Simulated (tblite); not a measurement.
Compound: C7H10OS2.
Atom-mapped SMILES: `[CH3:1][C:2]#[C:3][C@@H:4]1[CH2:5][C@@H:6]([S@@:7]([CH3:8])=[O:9])[S:10]1` (hydrogens: H11, H12, H13 on C1; H14 on C4; H15, H16 on C5; H17 on C6; H18, H19, H20 on C8)

Cartesian coordinates in Å at the GFN2-xTB level; atoms count from 1:
```
atom  x, y, z in Å
C1     4.151    0.416   -1.956
C2     2.983    0.203   -1.135
C3     2.032   -0.004   -0.432
C4     0.852   -0.205    0.355
C5    -0.271   -1.024   -0.302
C6    -1.400   -0.066    0.052
S7    -2.332   -0.674    1.559
C8    -3.450    0.786    1.632
O9    -3.138   -1.790    1.067
S10   -0.265    1.286    0.492
H11    3.897    1.045   -2.808
H12    4.932    0.904   -1.375
H13    4.527   -0.540   -2.321
H14    1.099   -0.535    1.366
H15   -0.402   -2.027    0.107
H16   -0.121   -1.097   -1.379
H17   -2.117    0.170   -0.732
H18   -2.838    1.678    1.715
H19   -4.081    0.678    2.508
H20   -4.064    0.807    0.738
```

Computed with GFN2-xTB (tblite): harmonic, unscaled wavenumbers at the GFN2-xTB geometry, gas phase. Errors from tens to a few hundred cm⁻¹ against measured bands are possible. One conformer, not necessarily the lowest. The optimisation stopped once no atom felt more than 0.01 eV/Å.

Lowest wavenumbers of the output (negative numbers stand for imaginary wavenumbers):
```
mode    cm-1
  1     -39.5
  2      29.5
  3      46.1
  4      67.0
  5     118.1
  6     136.4
  7     159.3
  8     216.0
  9     238.7
 10     267.8
 11     278.2
 12     317.9
 13     341.6
 14     396.4
 15     456.1
```

Is this structure a minimum?

Not by this Hessian. 1 mode is imaginary beyond 20i (40i cm⁻¹), so at this level the point lies at or near a first-order saddle. The curvature is small, so loose convergence or finite differences may be the whole cause.

Which atoms move in the imaginary mode?

40i: H13 (methyl hydrogen) 33 %, H12 (methyl hydrogen) 33 %, H11 (methyl hydrogen) 32 %. These are shares of the mass-weighted motion.

What is the remedy?

Step along that mode in both directions, optimise again with tighter thresholds and repeat the frequencies. The zero-point energy of this point (94.0 kcal/mol) counts the 53 real modes alone, and thermal corrections from it aren't those of a minimum.

On an Intel Xeon at 2.70 GHz with one thread, shared host with 64 logical CPUs at a one-minute load of 56, this took 2.0 s. The figure is for the frequency step alone.
